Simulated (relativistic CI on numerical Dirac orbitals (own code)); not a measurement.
**Ac88+: sensitivity of the levels to the model**

Base calculation: Dirac-Coulomb-Breit CI, separate exchange-only KLI orbitals for each configuration, model QED.

Configurations in the expansion: 1s, 2s, 2p, 3s, 3p, 3d, 4s, 4p, 4d, 4f, 5s, 5p, 5d, 5f, 5g, 6s, 6p, 6d. Levels of other configurations are missing.

Variants: (1) QED terms removed; (2) non-relativistic limit. Shifts of the energy above 1s 2S_1/2, in eV, for the lowest level and the first level of each name with at least 55 % of one term (blank where a level changes its place among those of its configuration and J or its character, or is not in the variant):

| Level | Base | Δ(1) | Δ(2) |
| --- | --- | --- | --- |
| 1s 2S_1/2 | 0 | 0 | 0 |
| 2p 2P°_1/2 | 90488 | +227 | -9673 |
| 2s 2S_1/2 | 90548 | +191 | -9731 |
| 2p 2P°_3/2 | 94379 | +226 | -13564 |
| 3p 2P°_1/2 | 108484 | +234 | -12701 |
| 3s 2S_1/2 | 108502 | +223 | -12718 |
| 3d 2D_3/2 | 109642 | +236 | -13859 |
| 3p 2P°_3/2 | 109645 | +233 | -13862 |
| 3d 2D_5/2 | 109945 | +235 | -14162 |
| 4p 2P°_1/2 | 114609 | +235 | -13587 |
| 4s 2S_1/2 | 114617 | +230 | -13594 |
| 4d 2D_3/2 | 115092 | +236 | -14070 |
| 4p 2P°_3/2 | 115093 | +235 | -14071 |
| 4f 2F°_5/2 | 115221 | +236 | -14199 |

Run times: 3 timed runs behind this needed 0.21 to 1.2 s of wall time each, on one thread (processor not recorded).
